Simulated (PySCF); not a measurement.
Job file and geometry (Å, from PBE0-D3(BJ)/def2-SVP) of an NMR shielding run on In(SeMe2)H3 (SMILES [H][In]([H])([H])<-[Se](C)C), GIAO KT2/pcSseg-1 In:def2-TZVP NMR shielding, core potentials past Kr, else non-relativistic, gas phase (PySCF 2.14.0, density-fitted response routines); density fitting, a coarse starting grid and PySCF grid level 2 are the driver's defaults:

```
$ OMP_NUM_THREADS=1 python probes_run.py task.json out

{"job": {"kind": "nmr", "xc": "KT2", "basis": {"default": "pcSseg-1", "In": "def2-TZVP"}, "pop": false}, "charge": 0, "multiplicity": 1}
In     0.566200     0.809945    -2.030321
Se     0.490079     0.679762     0.820576
C      0.953106    -1.198245     0.968237
C     -1.433994     0.485557     0.963531
H      0.438756    -1.765861     0.181271
H      0.683916    -1.568819     1.966023
H      2.039196    -1.272827     0.825943
H     -1.793867    -0.205797     0.189728
H     -1.697570     0.126789     1.967073
H     -1.869288     1.479790     0.798154
H      2.289899     0.754232    -2.248847
H     -0.299765     2.307908    -2.210147
H     -0.336028    -0.684544    -2.169022
```

Task: What does the program print?

Result: 
```
coarse grid: 48032 points
cycle   1  E = -2683.2506036308  dE = -3.198e+01  |g| = 2.531e+00  |ddm| = 4.393e+01
cycle   2  E = -2636.7220441158  dE =  4.653e+01  |g| = 7.741e+00  |ddm| = 2.578e+01
cycle   3  E = -2684.2612828672  dE = -4.754e+01  |g| = 1.419e+00  |ddm| = 2.465e+01
cycle   4  E = -2684.4749208822  dE = -2.136e-01  |g| = 1.330e+00  |ddm| = 2.169e+00
cycle   5  E = -2684.8858234259  dE = -4.109e-01  |g| = 2.676e-01  |ddm| = 1.319e+00
cycle   6  E = -2684.8932915701  dE = -7.468e-03  |g| = 1.854e-01  |ddm| = 5.373e-01
cycle   7  E = -2684.9025822930  dE = -9.291e-03  |g| = 5.266e-02  |ddm| = 2.680e-01
cycle   8  E = -2684.9031901746  dE = -6.079e-04  |g| = 1.595e-02  |ddm| = 8.011e-02
cycle   9  E = -2684.9032423087  dE = -5.213e-05  |g| = 4.567e-03  |ddm| = 2.076e-02
cycle  10  E = -2684.9032466897  dE = -4.381e-06  |g| = 1.095e-03  |ddm| = 7.263e-03
final grid: 97888 points
cycle  11  E = -2684.9032719193  dE =  5.915e-07  |g| = 1.887e-03  |ddm| = 4.144e-03
cycle  12  E = -2684.9032691723  dE =  2.747e-06  |g| = 3.595e-03  |ddm| = 5.201e-03
cycle  13  E = -2684.9032729580  dE = -3.786e-06  |g| = 2.196e-04  |ddm| = 3.415e-03
cycle  14  E = -2684.9032729733  dE = -1.524e-08  |g| = 2.242e-05  |ddm| = 2.921e-04
cycle  15  E = -2684.9032729734  dE = -1.110e-10  |g| = 5.425e-06  |ddm| = 2.666e-05
converged SCF energy = -2684.9032729734

GIAO shielding tensors (ppm)
atom      isotropic    diamagn.    paramagn.     s11        s22        s33       span
  0 In         nan         nan         nan        nan        nan        nan        nan
  1 Se    1757.290    3004.299   -1247.009   1506.371   1648.889   2116.611    610.240
  2 C      161.654     250.346     -88.692    145.648    153.248    186.065     40.417
  3 C      162.347     250.369     -88.022    146.817    154.000    186.225     39.408
  4 H       29.103      30.956      -1.853     23.289     28.593     35.429     12.140
  5 H       29.126      29.389      -0.263     22.812     25.969     38.597     15.785
  6 H       29.206      29.493      -0.287     23.942     25.868     37.807     13.866
  7 H       29.134      31.018      -1.884     23.377     28.501     35.523     12.146
  8 H       29.144      29.382      -0.238     22.800     25.990     38.642     15.842
  9 H       29.226      29.557      -0.331     23.886     25.990     37.802     13.916
 10 H       25.904      27.826      -1.922     17.691     21.346     38.675     20.984
 11 H       25.924      27.890      -1.966     17.697     21.540     38.535     20.838
 12 H       26.207      28.424      -2.217     17.967     23.154     37.499     19.532
```

Task: Turn these shieldings into chemical shifts. Chemical shifts δ = σref − σ; Me2Se for 77Se (1721.33 ppm); TMS for 13C (183.22 ppm), 1H (31.18 ppm), all at this level.

Result: Averaging equivalent atoms: Se 1: -36; C 2/3: 21.2; H 10/11/12: 5.17; H 4/5/6/7/8/9: 2.02 ppm. No reference was computed at this level for In. 

In is described by an effective core potential, so it has no shielding of its own here; spin–orbit effects on the atoms bonded to it, which can be large, are absent, and the values of these neighbours are rough. Relativistic effects, spin–orbit coupling among them, are left out; they matter for Se and for the light atoms bonded to it.

Size and cost of the density-fitted run: 170 basis functions, 26 s wall time on 1 thread of an Arm Neoverse V2, shared host; peak memory 0.93 GiB.
